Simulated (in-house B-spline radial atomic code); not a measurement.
Spin-orbit splittings of orbital energies (j = l + 1/2 less j = l - 1/2) and ratios of mean radii (lower j over upper j) along the 50-electron series, configuration [Kr] 4d10 4f4. Computed with an all-electron radial atomic-structure program (B-spline basis): Dirac-Hartree-Fock, average of the configuration, finite nuclei.

For ions that NIST doesn't list, the configuration is carried over from the isoelectronic series.

| ion | Z | splitting of 4f (eV) | radius ratio of 4f | splitting of 4p (eV) | radius ratio of 4p | splitting of 4d (eV) | radius ratio of 4d |
| --- | --- | --- | --- | --- | --- | --- | --- |
| Ds60+ | 110 | 41.451 | 0.98267 | 765.53 | 0.86535 | 133.73 | 0.96435 |
| Rg61+ | 111 | 43.557 | 0.98232 | 809.35 | 0.86192 | 140.08 | 0.96368 |
| Cn62+ | 112 | 45.74 | 0.98197 | 855.55 | 0.8584 | 146.65 | 0.96301 |
| Fl64+ | 114 | 50.345 | 0.98126 | 955.71 | 0.85103 | 160.49 | 0.96164 |
| Mc65+ | 115 | 52.77 | 0.98089 | 1010.02 | 0.84718 | 167.77 | 0.96094 |
| Lv66+ | 116 | 55.28 | 0.98052 | 1067.33 | 0.84322 | 175.31 | 0.96023 |
| Ts67+ | 117 | 57.875 | 0.98015 | 1127.89 | 0.83914 | 183.1 | 0.95952 |
| Og68+ | 118 | 60.558 | 0.97978 | 1191.9 | 0.83492 | 191.15 | 0.95879 |

With what power of Z does the column «splitting of 4p (eV)» change over this range?

A fit of the logarithm of its size against log Z from Z = 110 to 118 has slope 6.30. An unscreened hydrogenic electron would give 4 at low Z; screening makes the apparent power larger near the neutral end, and relativity raises it again at high Z.

Cost: 8 timed runs behind this took 0.7 to 1.4 s of wall time each (median 0.88 s), on one thread (processor not recorded).
